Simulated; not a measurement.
Es V, configuration [Rn] 5f9. Method: scalar-relativistic Kohn-Sham, RPBE, spin-unpolarised, spherical densities, point nucleus; computed with a radial shooting solver on a logarithmic mesh with Libxc functionals.

Unscreened Slater integrals over Kohn-Sham orbitals (cm^-1).

integral,value
"F0(5f,5f)",189670
"F2(5f,5f)",94980
"F4(5f,5f)",62292
"F6(5f,5f)",45838
"F0(5f,6p)",147300
"F2(5f,6p)",64295
"G2(5f,6p)",39672
"G4(5f,6p)",29846
"F0(5f,6s)",169690
"G3(5f,6s)",51687
"F0(5f,5d)",217350
"F2(5f,5d)",105460
"F4(5f,5d)",68721
"G1(5f,5d)",127230
"G3(5f,5d)",78958
"G5(5f,5d)",56495
"F0(6p,6p)",129300
"F2(6p,6p)",71169
"F0(6p,6s)",140990
"G1(6p,6s)",86980
"F0(6p,5d)",157340
"F2(6p,5d)",52578
"G1(6p,5d)",14875
"G3(6p,5d)",14392
"F0(6s,6s)",158500
"F0(6s,5d)",186180
"G2(6s,5d)",32140
"F0(5d,5d)",261370
"F2(5d,5d)",138300
"F4(5d,5d)",94450

Derived for the open shells (J is the average intra-shell exchange parameter used in DFT+U). 5f: F4/F2 = 0.656, F6/F2 = 0.483, J = (286 F2 + 195 F4 + 250 F6)/6435 = 7890 cm^-1.

Run time: the run behind this took 0.3 s of wall time on one thread (processor not recorded).
